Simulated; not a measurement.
Task: Predict a relaxed structure of cis-Ti(THF)2F4 (C8H16F4O2Ti), charge 0, singlet, at PBE-D4/def2-SVP.

Result: 
```
atom   x (Å)   y (Å)   z (Å)
  C1   0.457  -1.593   1.564
  C2   1.628  -1.836   2.513
  C3   1.544  -0.615   3.440
  C4   1.177   0.499   2.463
  C5   0.411   1.047  -1.982
  C6   0.305   0.618  -3.443
  C7  -1.207   0.405  -3.602
  C8  -1.577  -0.244  -2.271
  F9  -2.841   1.704  -0.131
 F10  -1.887   1.267   2.412
 F11  -0.214   2.197   0.503
 F12  -2.050  -0.779   0.587
 O13   0.358  -0.150   1.456
 O14  -0.666   0.346  -1.309
Ti15  -1.493   0.937   0.719
 H16   0.601  -2.001   0.544
 H17  -0.504  -1.983   1.957
 H18   1.545  -2.803   3.047
 H19   2.591  -1.835   1.959
 H20   0.731  -0.751   4.183
 H21   2.482  -0.409   3.991
 H22   0.583   1.317   2.910
 H23   2.069   0.936   1.964
 H24   1.362   0.764  -1.489
 H25   0.263   2.137  -1.842
 H26   0.719   1.376  -4.136
 H27   0.849  -0.334  -3.615
 H28  -1.725   1.381  -3.705
 H29  -1.479  -0.222  -4.473
 H30  -2.610  -0.034  -1.935
 H31  -1.420  -1.345  -2.278
```
Point group C2 (tolerance 0.1 Å). The metal has 6 neighbours: F 1.77 Å, F 1.77 Å, F 1.81 Å, F 1.81 Å, O 2.27 Å, O 2.27 Å. This is one stationary point.

The PBE-D4/def2-SVP relaxation behind this (31 atoms in its input) took 83 s of wall time on one NVIDIA H100 GPU, with 2 threads of AMD EPYC 7R13. The command was `dft run in.yaml --threads 2 --pin off --events-out ev --progress --plain --max-ram 32768MiB --backend cuda --devices 0, --max-vram 18GiB`. The host and GPU were shared with other jobs. The program was a development build.
